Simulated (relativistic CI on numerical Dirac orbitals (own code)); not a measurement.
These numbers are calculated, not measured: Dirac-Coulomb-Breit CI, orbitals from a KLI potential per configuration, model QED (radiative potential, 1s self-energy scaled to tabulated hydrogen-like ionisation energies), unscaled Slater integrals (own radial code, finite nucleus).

Configuration list (outside the closed core [Ne]): 3s, 3p, 3d, 4s, 4p, 4d, 4f, 5s, 5p, 5d, 5f, 5g, 6s, 6p, 6d, 7s, 7p. Levels of other configurations are missing.

At this charge energies of transitions that change n are usually good to better than 1 %, and those within a shell (Δn = 0) to a few per cent.

Outline of the computed level scheme of Lr XCIII. Lowest level of each configuration: 3s 2S_1/2 at 0.0 eV; 3p 2P°_1/2 at 276.3 eV; 3d 2D_3/2 at 2493.7 eV; 4s 2S_1/2 at 7536.7 eV; 4p 2P°_1/2 at 7648.5 eV; 4d 2D_3/2 at 8545.5 eV; 4f 2F°_5/2 at 8761.5 eV; 5s 2S_1/2 at 10842.7 eV; 5p 2P°_1/2 at 10897.9 eV.

Some strong electric-dipole decays among the lowest 15 levels: 4f 2F°_7/2 → 3d 2D_5/2 (1.0e+15 s⁻¹); 4f 2F°_5/2 → 3d 2D_3/2 (1.0e+15 s⁻¹); 4d 2D_5/2 → 3p 2P°_3/2 (5.1e+14 s⁻¹); 4p 2P°_1/2 → 3s 2S_1/2 (3.5e+14 s⁻¹); 4d 2D_3/2 → 3p 2P°_1/2 (3.2e+14 s⁻¹); 4s 2S_1/2 → 3p 2P°_3/2 (3.1e+14 s⁻¹); 5p 2P°_1/2 → 3s 2S_1/2 (1.8e+14 s⁻¹); 5s 2S_1/2 → 3p 2P°_3/2 (1.3e+14 s⁻¹).

Run time: the calculation behind this needed 1.3 s (wall time) on one thread (processor not recorded).
